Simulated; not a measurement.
Which isomer of CH2ClFSi gives these data?

These gas-phase data were calculated for one isomer of CH2ClFSi at PBE0-D3(BJ)/pcseg-1 (harmonic, unscaled wavenumbers; equilibrium rotational constants with average atomic masses):

* rotational constants: 11.72, 2.265, 1.898 GHz
* all wavenumbers above 1500 cm⁻¹: 3210, 2354

Candidates:

(1) `F/[SiH]=C\Cl`, a singlet
(2) `F[Si]CCl`, a singlet
(3) `C=[Si](F)Cl`, a singlet

**Question.** Which structure fits?

**Answer.** Candidate (1). The band at 2354 cm⁻¹ lies where the Si–H stretch is expected; (2), (3) have no mode between 2000 and 2380 cm⁻¹.

The same quantities for all candidates:

```
     rotational constants (GHz)  wavenumbers above 1500 cm⁻¹  E above the lowest, PBE0-D3(BJ)/pcseg-1 (kcal/mol)
(1)         11.72, 2.265, 1.898                   3210, 2354                                                37.5
(2)         19.15, 1.874, 1.726                   3140, 3068                                                22.6
(3)         6.974, 3.518, 2.338                   3313, 3198                                                 0.0
```

Harmonic stretches to hydrogen usually lie a few per cent above observed fundamentals. Each candidate is one conformer. Programs: an electronic-structure code.

Cost: 6 timed runs behind this (inputs of 6 atoms) took 12 to 54 s of wall time each (median 37 s), on one thread of Arm Neoverse V2. Launch command: `dft run input.yaml --threads 1 --pin off --max-ram 2610MiB --events-out events.jsonl --progress --plain --runs-dir runs`. The hosts were shared, so the times are rough. The program was a development build.
